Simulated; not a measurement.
`BCB(C)C` and `C[SiH2]B(C)C` differ in one atom or group.

PBE0-D4/def2-TZVP geometries, multiplicity 1. Each molecule was computed in one conformer, which needn't be the lowest.

```tsv
property	`BCB(C)C`
HOMO–LUMO gap (B3LYP/def2-TZVPP) / eV	6.58
HOMO–LUMO gap (ωB97M-V/def2-TZVPP) / eV	11.22
size of the dipole moment (ωB97M-V/def2-TZVPP) / D	0.95
size of the dipole moment (B3LYP/def2-TZVPP) / D	0.96
HOMO energy (PBE0/def2-TZVPP) / eV	-8.51
HOMO–LUMO gap (PBE/def2-TZVPP) / eV	4.71
```

Task: What does the change do to each property? (Estimate.)

Result: The calculation gave: 
| property | `C[SiH2]B(C)C` | shift |
| --- | --- | --- |
| HOMO–LUMO gap (B3LYP/def2-TZVPP) / eV | 5.79 | -0.79 |
| HOMO–LUMO gap (ωB97M-V/def2-TZVPP) / eV | 10.24 | -0.98 |
| size of the dipole moment (ωB97M-V/def2-TZVPP) / D | 1.12 | 0.17 |
| size of the dipole moment (B3LYP/def2-TZVPP) / D | 1.10 | 0.14 |
| HOMO energy (PBE0/def2-TZVPP) / eV | -7.30 | 1.21 |
| HOMO–LUMO gap (PBE/def2-TZVPP) / eV | 3.98 | -0.73 |

With PBE0 the HOMO rises by 1.21 eV and the LUMO rises by 0.34 eV, so the gap narrows by about 0.87 eV. PBE moves the HOMO by 1.09 eV and ωB97M-V by 1.34 eV. Dipoles are sizes alone; their direction can turn.

B3LYP here is the variant with VWN-RPA as its local correlation; programs differ in this.

Positive LUMOs are unbound, so they and the gaps depend on the basis.

Wall-clock times of runs on species here (15 to 16 atoms): PBE0-D4/def2-TZVPP single point (2 runs), 3.4 to 3.5 s each; wB97M-V/def2-TZVPP single point (2 runs), 14 s each; PBE0-D4/def2-TZVP relaxation (2 runs), 95 s to 1.7 min each. They ran on 4 threads of Arm Neoverse V1 or Arm Neoverse V2. The hosts were shared with other jobs. The program was a development build.
